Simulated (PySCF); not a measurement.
GeH₄Si, SMILES [GeH][SiH3] (connectivity only; charge and spin as stated), neutral, multiplicity 1. Atoms are numbered in the order given.

```xyz
6

Ge     0.0493    -0.8693     0.0000
H     -1.5441    -0.8217     0.0000
Si     0.0052     1.5903     0.0000
H     -0.7257     2.0753     1.2029
H     -0.7257     2.0753    -1.2029
H      1.3470     2.2264     0.0000
```

Geometry: TPSSh-D3(BJ)/def2-TZVP.

Calculation: M06-2X/def2-TZVPD run with PySCF.

Mulliken values depend strongly on the basis, most of all with diffuse functions as here. ESP charges are fitted to the potential on shells at 1.4 to 2.0 van der Waals radii. Atomic charges (e):

```tsv
atom	ESP fit	meta-Löwdin	IAO	Mulliken
Ge1	-0.01	(withheld)	0.16	-0.17
H2	-0.06	(withheld)	-0.11	0.09
Si3	0.48	(withheld)	0.28	0.18
H4	-0.12	(withheld)	-0.11	-0.03
H5	-0.12	(withheld)	-0.11	-0.03
H6	-0.17	(withheld)	-0.12	-0.04
```

Problem. Fill in the missing entries. (The exact figures need the calculation; the answer reports its results.)

Solution. 
- Ge1, meta-Löwdin: 0.14
- H2, meta-Löwdin: -0.09
- Si3, meta-Löwdin: 0.20
- H4, meta-Löwdin: -0.08
- H5, meta-Löwdin: -0.08
- H6, meta-Löwdin: -0.09
